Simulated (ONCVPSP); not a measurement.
## Building the ONCV potential for antimony (PBE, non-relativistic).

The input file (ONCVPSP 4.0.1):

```
# ATOM AND REFERENCE CONFIGURATION
# atsym  z   nc   nv     iexc    psfile
  Sb 51.00    8    3        4      upf
#
#   n    l    f
    1    0    2.00
    2    0    2.00
    2    1    6.00
    3    0    2.00
    3    1    6.00
    3    2   10.00
    4    0    2.00
    4    1    6.00
    4    2   10.00
    5    0    1.50
    5    1    3.50
#
# PSEUDOPOTENTIAL AND OPTIMIZATION
# lmax
    3
#
#   l,   rc,      ep,       ncon, nbas, qcut
    0    1.95    0.00    4    7    3.40
    1    1.75    0.00    4    8    5.40
    2    1.45    0.00    5   10   12.60
    3    1.85    0.05    4    8    5.50
#
# LOCAL POTENTIAL
# lloc, lpopt,  rc(5),   dvloc0
    4    5    1.20    1.00
#
# VANDERBILT-KLEINMAN-BYLANDER PROJECTORs
# l, nproj, debl
    0    2    3.40
    1    2    2.60
    2    3    2.40
    3    1    1.60
#
# MODEL CORE CHARGE
# icmod, fcfact, rcfact
    3    4.50    1.55
#
# LOG DERIVATIVE ANALYSIS
# epsh1, epsh2, depsh
   -3.00    5.00    0.02
#
# OUTPUT GRID
# rlmax, drl
    6.00    0.01
#
# TEST CONFIGURATIONS
# ncnf
    4
# nvcnf
#   n    l    f
    3
    4    2   10.00
    5    0    2.00
    5    1    3.00
#
    3
    4    2   10.00
    5    0    2.00
    5    1    2.00
#
    3
    4    2   10.00
    5    0    2.00
    5    1    1.00
#
    3
    4    2   10.00
    5    0    2.00
    5    1    0.00
#
```

Command:

```bash
oncvpspnr.x < Sb.dat > Sb.out
```

Resulting log (shortened: citation, most of the input echo, consistency checks and plot data are left out):

```
ONCVPSP  (Optimized Norm-Conservinng Vanderbilt PSeudopotential)
scalar-relativistic version 4.0.1

#   n    l    f        energy (Ha)
    1    0    2.00    -1.0720279E+03
    2    0    2.00    -1.5933298E+02
    2    1    6.00    -1.4928720E+02
    3    0    2.00    -3.1164095E+01
    3    1    6.00    -2.6994213E+01
    3    2   10.00    -1.9256041E+01
    4    0    2.00    -5.0881818E+00
    4    1    6.00    -3.6771640E+00
    4    2   10.00    -1.3179915E+00
    5    0    1.50    -4.4975918E-01
    5    1    3.50    -1.8958761E-01

Reference configufation results
  iterations    25
  all-electron total energy (Ha)   -6.31526176D+03

Begin loop to  construct optimized pseudo wave functions
and semi-local pseudopoentials for all angular momenta

   Wellstate for l =  0  n =  7
     eigenvalue =   2.9502
     asymptotic potential =   3.4502
     half-point radius =  3.4055

Calculating optimized projector #   1

 for l=   0

    Fraction of norm inside rc  0.358783
    Optimizing pswf for qcut=   3.41 a_B^-1,  ecut=   5.80 Ha
    Residual kinetic energy error=  1.94D-03 Ha
 ERROR pspot:  first pseudo wave function has node,          program will stop
 ERROR pspot: try changing psp parameters for this l
```

oncvpspnr.x prints “scalar-relativistic version” in its banner although the run is non-relativistic.

The run stopped because the optimised pseudo-wave of the first projector has a node, so the radial equation cannot be inverted for a potential.

The run took about 0.4 s on one core of a shared server CPU.
